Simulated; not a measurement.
One start relaxed at several levels (unnamed code in def2-TZVP; correlated levels with the program's default frozen cores; the program runs unrestricted): SiH(SiH3), multiplicity 3.

```xyz
6

Si    -0.4706     1.2954     1.1462
H      0.1896     2.4038     0.4312
Si     0.0461    -0.5420    -0.2308
H      0.8137    -0.5784    -1.4255
H     -1.2551    -1.0517    -0.5773
H      0.6764    -1.5270     0.6562
```
Charge 0, spin multiplicity 3.

MP2 started from a stationary point reached with r2SCANh/def2-TZVP; CCSD(T) started from a stationary point reached with r2SCANh/def2-TZVP. Bonds are judged by distance (1.2 times the sum of covalent radii, 1.32 for bridging hydrogen, 1.5 where pieces are held stiffly; atoms across a flat four-ring of two O, N, S or halogen bridges, and doubly bridged s-block atoms, are not joined).

The multiplicity alone is fixed; the levels may sit in different spatial states.

```tsv
level	first stationary point	lowering from it (kcal/mol)	final structure	point group	Si–Si bonds (Å)	Si–H bonds (Å)	lowest mode (cm⁻¹)	rough cost (core-s, shared machine)
r2SCANh	minimum	0.0	same bonds	Cs	2.313	1.482 to 1.488	110	300
CAM-B3LYP	minimum	0.0	same bonds	Cs	2.318	1.477 to 1.486	122	200
MP2	minimum	0.0	same bonds	Cs	2.327	1.477 to 1.482	128	200 (from a pre-relaxed start)
CCSD(T)	minimum	0.0	same bonds	Cs	?	?	?	3000 (from a pre-relaxed start)
```

Q: Estimate the withheld CCSD(T) entries.

A: 
- CCSD(T), Si–Si bonds (Å): 2.331
- CCSD(T), Si–H bonds (Å): 1.481 to 1.489
- CCSD(T), lowest mode (cm⁻¹): 121

r2SCANh: At this level the state lies 6.01 kcal/mol above the end found at multiplicity 1, a state with doubts of its own.
r2SCANh: At the end point <S²> = 2.01.
CAM-B3LYP: At this level the state lies 12.9 kcal/mol above the end found at multiplicity 1.
CAM-B3LYP: At the end point <S²> = 2.00.
MP2: At this level the state lies 9.46 kcal/mol above the end found at multiplicity 1.
MP2, CCSD(T): At the end point <S²> of the reference = 2.01.
CCSD(T): At this level the state lies 12.7 kcal/mol above the end found at multiplicity 1.
